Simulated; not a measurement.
Reaction (formal exchange of groups at the Si–O bond): `[SiH3][O][GeH]` + `[CH3][GeH2][F]` → `[CH3][GeH]([F])[SiH3]` + `[OH][GeH]`

Computed with an electronic-structure code on PBE0-D4/def2-TZVP structures; ΔE is electronic, products minus reactants. CCSD(T)/CBS adds triple-zeta CCSD(T) − MP2 to the extrapolated MP2 energy (def2 sets, frozen cores). DFT in def2-TZVPP. B3LYP here is the variant with VWN-RPA as its local correlation; programs differ in this. HSE06 is defined as in plane-wave codes. For Ge outer-core shells are correlated without core-valence functions, which leaves a few kJ/mol of doubt a bond. Scalar relativity is left out up to krypton.

`[SiH3][O][GeH]`:

```xyz
7

Si    0.062    0.194    1.021
O     0.293   -0.203   -0.557
Ge   -0.753   -0.194   -2.008
H    -1.335    0.660    1.250
H     1.003    1.280    1.395
H     0.322   -0.997    1.869
H     0.409   -0.740   -2.970
```

`[CH3][GeH2][F]`:

Cartesian coordinates in Å:
```
C 0.403 0.913 0.308
Ge -0.355 -0.739 -0.361
F -0.391 -1.848 0.990
H 0.457 1.655 -0.491
H 1.408 0.733 0.690
H -0.218 1.308 1.113
H 0.512 -1.421 -1.431
H -1.817 -0.601 -0.819
```

`[CH3][GeH]([F])[SiH3]`:

Z-matrix (Å, degrees):
```
C
Ge 1 1.944
H 1 1.090 2 110.1
H 1 1.092 2 110.2 3 -120.2
H 1 1.091 2 109.6 3 120.0
F 2 1.757 1 105.5 3 -62.4
Si 2 2.388 1 115.0 3 53.7
H 2 1.543 1 111.4 3 -175.6
H 7 1.485 2 110.3 1 -174.7
H 7 1.486 2 109.6 1 -53.7
H 7 1.488 2 109.0 1 65.5
```

`[OH][GeH]`:

```xyz
4

O     0.020    0.179   -0.823
Ge    0.299   -0.383    0.854
H     0.719   -0.114   -1.414
H    -1.038    0.318    1.382
```

```json
{"level": "LDA (SPW92)", "ΔE (kJ/mol)": "58.3", "difference from CCSD(T)/CBS": "-21.0"}
{"level": "PBE-D4", "ΔE (kJ/mol)": "55.0", "difference from CCSD(T)/CBS": "-24.3"}
{"level": "revPBE-D4", "ΔE (kJ/mol)": "56.4", "difference from CCSD(T)/CBS": "-22.9"}
{"level": "BLYP-D4", "ΔE (kJ/mol)": "71.6", "difference from CCSD(T)/CBS": "-7.7"}
{"level": "r2SCAN-D4", "ΔE (kJ/mol)": "72.0", "difference from CCSD(T)/CBS": "-7.3"}
{"level": "B97M-V", "ΔE (kJ/mol)": "81.3", "difference from CCSD(T)/CBS": "2.0"}
{"level": "PBE0-D4", "ΔE (kJ/mol)": "64.5", "difference from CCSD(T)/CBS": "-14.8"}
{"level": "B3LYP-D4", "ΔE (kJ/mol)": "78.3", "difference from CCSD(T)/CBS": "-1.0"}
{"level": "r2SCANh-D4", "ΔE (kJ/mol)": "74.0", "difference from CCSD(T)/CBS": "-5.3"}
{"level": "r2SCAN0-D4", "ΔE (kJ/mol)": "76.9", "difference from CCSD(T)/CBS": "-2.4"}
{"level": "HSE06-D4", "ΔE (kJ/mol)": "64.3", "difference from CCSD(T)/CBS": "-15.0"}
{"level": "BHLYP-D4", "ΔE (kJ/mol)": "90.6", "difference from CCSD(T)/CBS": "11.3"}
{"level": "CAM-B3LYP-D4", "ΔE (kJ/mol)": "85.1", "difference from CCSD(T)/CBS": "5.8"}
{"level": "ωB97X-V", "ΔE (kJ/mol)": "78.3", "difference from CCSD(T)/CBS": "-1.0"}
{"level": "ωB97M-V", "ΔE (kJ/mol)": "80.0", "difference from CCSD(T)/CBS": "0.7"}
{"level": "B2PLYP", "ΔE (kJ/mol)": "83.2", "difference from CCSD(T)/CBS": "3.9"}
{"level": "PBE-QIDH", "ΔE (kJ/mol)": "77.9", "difference from CCSD(T)/CBS": "-1.4"}
{"level": "PBE", "ΔE (kJ/mol)": "55.4", "difference from CCSD(T)/CBS": "-23.9"}
{"level": "BLYP", "ΔE (kJ/mol)": "71.7", "difference from CCSD(T)/CBS": "-7.6"}
{"level": "r2SCAN", "ΔE (kJ/mol)": "72.4", "difference from CCSD(T)/CBS": "-6.9"}
{"level": "PBE0", "ΔE (kJ/mol)": "65.1", "difference from CCSD(T)/CBS": "-14.2"}
{"level": "B3LYP", "ΔE (kJ/mol)": "78.8", "difference from CCSD(T)/CBS": "-0.5"}
{"level": "r2SCANh", "ΔE (kJ/mol)": "74.4", "difference from CCSD(T)/CBS": "-4.9"}
{"level": "HSE06", "ΔE (kJ/mol)": "64.9", "difference from CCSD(T)/CBS": "-14.4"}
{"level": "BHLYP", "ΔE (kJ/mol)": "91.5", "difference from CCSD(T)/CBS": "12.2"}
{"level": "CAM-B3LYP", "ΔE (kJ/mol)": "85.8", "difference from CCSD(T)/CBS": "6.5"}
{"level": "LC-ωPBE", "ΔE (kJ/mol)": "74.0", "difference from CCSD(T)/CBS": "-5.3"}
{"level": "RPA@PBE/def2-TZVPP", "ΔE (kJ/mol)": "80.1", "difference from CCSD(T)/CBS": "0.8"}
{"level": "HF/def2-SVP", "ΔE (kJ/mol)": "102.4", "difference from CCSD(T)/CBS": "23.1"}
{"level": "MP2/def2-SVP", "ΔE (kJ/mol)": "85.2", "difference from CCSD(T)/CBS": "5.9"}
{"level": "CCSD/def2-SVP", "ΔE (kJ/mol)": "82.1", "difference from CCSD(T)/CBS": "2.8"}
{"level": "HF/def2-TZVPP", "ΔE (kJ/mol)": "108.4", "difference from CCSD(T)/CBS": "29.1"}
{"level": "SCS-MP2/def2-TZVPP", "ΔE (kJ/mol)": "91.1", "difference from CCSD(T)/CBS": "11.8"}
{"level": "CCSD/def2-TZVPP", "ΔE (kJ/mol)": "83.9", "difference from CCSD(T)/CBS": "4.6"}
{"level": "HF/def2-QZVPP", "ΔE (kJ/mol)": "110.9", "difference from CCSD(T)/CBS": "31.6"}
{"level": "MP2/def2-QZVPP", "ΔE (kJ/mol)": "86.4", "difference from CCSD(T)/CBS": "7.1"}
{"level": "SCS-MP2/def2-QZVPP", "ΔE (kJ/mol)": "91.6", "difference from CCSD(T)/CBS": "12.3"}
{"level": "HF/CBS(def2)", "ΔE (kJ/mol)": "111.3", "difference from CCSD(T)/CBS": "32.0"}
{"level": "MP2/CBS(def2)", "ΔE (kJ/mol)": "85.1", "difference from CCSD(T)/CBS": "5.8"}
{"level": "CCSD/CBS(def2)", "ΔE (kJ/mol)": "82.9", "difference from CCSD(T)/CBS": "3.6"}
{"level": "CCSD(T)/CBS", "ΔE (kJ/mol)": "79.3", "difference from CCSD(T)/CBS": "0"}
```

Largest T1 diagnostic among the species: 0.016.

From r2SCAN to r2SCAN0 (25 % exact exchange), in def2-TZVPP and without D4, ΔE moves by +4.9 kJ/mol. Leaving LDA and LC-ωPBE aside and taking each functional with its dispersion term where it has one, the values spread over 35.6 kJ/mol, from PBE-D4 to BHLYP-D4. In def2-TZVPP, CCSD(T) changes the Hartree–Fock value by −28.1 kJ/mol (the triples alone add −3.6 kJ/mol) and MP2 changes it by −22.2 kJ/mol.

CCSD(T)/CBS has its own doubt, a few kJ/mol and more with outer-core shells, so smaller differences from it don't rank the levels.

Wall times of runs on species here (4 to 11 atoms): LC-wPBE/def2-TZVPP single point, 0.96 s on 2 threads; CCSD(T)/def2-QZVPP single point, 2 s on one NVIDIA H100 GPU, with 2 threads; CAM-B3LYP-D4/def2-TZVPP single point (4 runs), 1.2 to 4.3 s each on 2 to 4 threads; r2SCAN0-D4/def2-TZVPP single point (4 runs), 1.6 to 6 s each on 2 to 4 threads; wB97M-V/def2-TZVPP single point (4 runs), 3.1 to 14 s each on 2 to 4 threads; PBE0-D4/def2-TZVP vibrational analysis (4 runs), 14 s to 2.5 min each on 2 to 4 threads. They ran on AMD EPYC 7R13 or Arm Neoverse V1 (where recorded). Some hosts and some GPUs were shared with other jobs. The program was a development build.
